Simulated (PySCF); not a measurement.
# Basis and Hamiltonian dependence of the ionisation energy of At²⁺

At²⁺ [Xe] 4f14 5d10 6s2 6p3 (4S) → At³⁺ [Xe] 4f14 5d10 6s2 6p2 (3P). Calculated with PySCF 2.14 from differences of total energies of unrestricted determinants, without spin-orbit coupling. Values in eV.

```tsv
basis	Hamiltonian	functions	UHF	LDA	PBE0	MP2 (valence)	CCSD(T) (valence)	CCSD(T) (valence and next inner shell)
def2-SVP with the def2 core potential (60 electrons)	ECP	26	28.191	28.814	n/a	28.411	28.408	n/a
aug-cc-pVDZ-PP with ECP60MDF	ECP	32	28.206	28.833	28.728	28.441	28.436	n/a
aug-cc-pVTZ-PP with ECP60MDF	ECP	55	28.233	28.852	28.743	28.591	28.616	n/a
def2-TZVPPD with the def2 core potential (60 electrons)	ECP	59	28.239	28.855	28.743	28.600	28.625	28.733
aug-cc-pVTZ-PP with one added diffuse shell each of d, f type with ECP60MDF	ECP	67	28.232	28.852	28.743	28.591	28.616	n/a
x2c-TZVPPall	spin-free X2C	83	28.268	28.896	28.780	28.621	28.647	28.752
aug-cc-pVTZ-DK3	spin-free X2C	84	28.258	28.873	28.755	28.618	28.643	n/a
aug-cc-pVQZ-PP with ECP60MDF	ECP	92	28.231	28.842	28.738	28.637	28.663	n/a
aug-cc-pwCVTZ-PP with ECP60MDF	ECP	96	28.219	28.833	28.728	28.600	28.628	n/a
x2c-TZVPPall with one added diffuse shell each of s, p, d, f type	spin-free X2C	99	28.267	28.897	28.780	28.623	28.649	28.755
aug-cc-pVQZ-DK3	spin-free X2C	118	28.241	n/a	n/a	28.639	28.666	n/a
aug-cc-pwCVTZ-DK3	spin-free X2C	125	28.230	28.860	28.735	28.607	28.635	n/a
aug-cc-pwCVTZ-DK3 with one added diffuse shell each of s, d, f type	spin-free X2C	138	28.230	28.860	28.735	28.607	n/a	n/a
aug-cc-pwCVQZ-PP with ECP60MDF	ECP	169	28.215	n/a	n/a	n/a	n/a	n/a
```

Extrapolation of CCSD(T) (valence) from aug-cc-pVTZ-PP with ECP60MDF and aug-cc-pVQZ-PP with ECP60MDF: the correlation parts are 0.383 and 0.432 eV; with the X⁻³ form and unrounded values, (4³ × 0.432 − 3³ × 0.383)/(4³ − 3³) = 0.468 eV, and adding the Hartree-Fock value 28.231 eV of the larger basis gives 28.699 eV.

Extrapolation of CCSD(T) (valence) from aug-cc-pVTZ-DK3 and aug-cc-pVQZ-DK3: the correlation parts are 0.384 and 0.425 eV; with the X⁻³ form and unrounded values, (4³ × 0.425 − 3³ × 0.384)/(4³ − 3³) = 0.455 eV, and adding the Hartree-Fock value 28.241 eV of the larger basis gives 28.697 eV.

Frozen in the all-electron rows: valence and next inner shell: [Kr] 4d10 4f14; valence: [Xe] 4f14 5d10; with a core potential, the same shells as far as they lie outside it.

Spin-orbit coupling is strong in these open shells (close to jj coupling), so the scalar numbers refer to model states.

Between the lowest levels the reference is 26.58 ± 0.05 eV (semi-empirical (NIST evaluation); NIST Atomic Spectra Database, ionization energies); it includes spin-orbit coupling, which these numbers lack.
